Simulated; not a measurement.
`C[O][Ti]([O]C)([O]C)[O]C` + `[Cl][InH][SeH]` → `C[Se][InH][Cl]` + `C[O][Ti]([OH])([O]C)[O]C`  (substitution at a C–O bond)

Calculated with an electronic-structure code (gas phase, PBE0-D4/def2-TZVP geometries, no zero-point term in ΔE). CCSD(T)/CBS is the MP2 limit (def2-TZVPP, def2-QZVPP) plus CCSD(T) − MP2 in def2-TZVPP, frozen cores. DFT in def2-TZVPP. B3LYP here is the variant with VWN-RPA as its local correlation; programs differ in this. def2 core potentials past Kr. For In, Se, Ti outer-core shells are correlated without core-valence functions, which leaves a few kJ/mol of doubt a bond. Scalar relativity is left out up to krypton. One conformer a species, not always the lowest.

Task: Is it downhill or uphill in electronic energy at CCSD(T)/CBS, and by how much? (An estimate is asked.)

Result: Computed: Downhill: ΔE = -10.1 kcal/mol.

Task: What do these levels give: B3LYP-D4, r2SCANh-D4, BHLYP-D4, revPBE, B3LYP, CCSD(T)/def2-SVP, HF/def2-TZVPP, MP2/def2-TZVPP, CCSD(T)/def2-TZVPP, HF/def2-QZVPP, SCS-MP2/def2-QZVPP, CCSD/CBS(def2)? (Best estimate.)

Result: The calculation gave: B3LYP-D4 -8.4, r2SCANh-D4 -9.0, BHLYP-D4 -8.0, revPBE -8.7, B3LYP -7.6, CCSD(T)/def2-SVP -1.6, HF/def2-TZVPP -5.9, MP2/def2-TZVPP -11.1, CCSD(T)/def2-TZVPP -9.2, HF/def2-QZVPP -5.8, SCS-MP2/def2-QZVPP -10.3, CCSD/CBS(def2) -9.8 kcal/mol.

Largest T1 diagnostic among the species: 0.022, so the coupled-cluster value is less sure than usual.

In def2-TZVPP, CCSD(T) changes the Hartree–Fock value by −3.3 kcal/mol (the triples alone add −0.3 kcal/mol) and MP2 changes it by −5.2 kcal/mol. Leaving LDA and LC-ωPBE aside and taking each functional with its dispersion term where it has one, the values, not all of them listed here, spread over 2.1 kcal/mol, from revPBE-D4 to CAM-B3LYP-D4. LDA lies +0.7 kcal/mol from PBE without D4.

Wall times of runs on species here (5 to 21 atoms): revPBE-D4/def2-TZVPP single point (4 runs), 2.2 to 10 s each on 2 to 5 threads, plus one NVIDIA H100 GPU for 2 of the runs; PBE0-D4/def2-TZVP vibrational analysis (2 runs), 99 s to 2.7 min each on 2 to 4 threads. The processor was AMD EPYC 7R13 (where recorded). Some hosts and some GPUs were shared with other jobs. The program was a development build.
